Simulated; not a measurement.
Reactions of C2H10Si2 (`[SiH3]CC[SiH3]`).

Gas-phase electronic energies from the program, PBE0-D4/def2-TZVP geometries. CBS: MP2 limit from def2 TZ/QZ plus the TZ coupled-cluster correction, frozen cores. This one scheme is used for every species. DFT in def2-TZVPP. For Ga, Ge, Mg outer-core shells are correlated without core-valence functions, which leaves a few kJ/mol of doubt a bond. Scalar relativity is left out up to krypton. One conformer a species, not always the lowest.

```csv
reaction,PBE-D4 (kJ/mol)
`[SiH3]CC[SiH3]` + `CBO` → `CB(O)[SiH3]` + `CC[SiH3]`,4
`[SiH3]CC[SiH3]` + `BC=C` → `BC(=C)C[SiH3]` + `C[SiH3]`,-27
`[SiH3]CC[SiH3]` + `N=C(O)F` → `O/C(F)=N/[SiH3]` + `CC[SiH3]`,-52
`[SiH3]CC[SiH3]` + `[OH][GeH2][F]` → `[F][GeH2][O][SiH3]` + `CC[SiH3]`,-91
`[SiH3]CC[SiH3]` + `[OH][Ga]([OH])[F]` → `[OH][Ga]([F])[O][SiH3]` + `CC[SiH3]`,-91
`[SiH3]CC[SiH3]` + `C#CO` → `C#COC[SiH3]` + `C[SiH3]`,39
`[SiH3]CC[SiH3]` + `C[SiH2]O` → `C[SiH2]O[SiH3]` + `CC[SiH3]`,-100
`[SiH3]CC[SiH3]` + `[OH][Mg][N]([SiH3])[SiH3]` → `[SiH3][O][Mg][N]([SiH3])[SiH3]` + `CC[SiH3]`,-115
`[SiH3]CC[SiH3]` + `[OH][Ga]([F])[F]` → `[F][Ga]([F])[O][SiH3]` + `CC[SiH3]`,-87
`[SiH3]CC[SiH3]` + `O[Si](F)(F)[SiH3]` → `F[SiH2]CC[SiH3]` + `O[SiH](F)[SiH3]`,32
```

Give the CCSD(T)/CBS values in the same order. (Estimate.)

The calculation gave: 16, -24, -57, -107, -106, 43, -115, -133, -104, 32 kJ/mol.

Largest T1 diagnostic: 0.015, for `[OH][Ga]([F])[F]`.

Wall times of runs on species here: PBE0-D4/def2-TZVP vibrational analysis (23 runs), 10 s to 6.1 min each. They ran on 2 to 4 threads of various AMD EPYC, Arm Neoverse and Intel Xeon processors (where recorded), plus one NVIDIA H100 GPU for 2 of the runs. Some shared hosts and GPUs; development build.
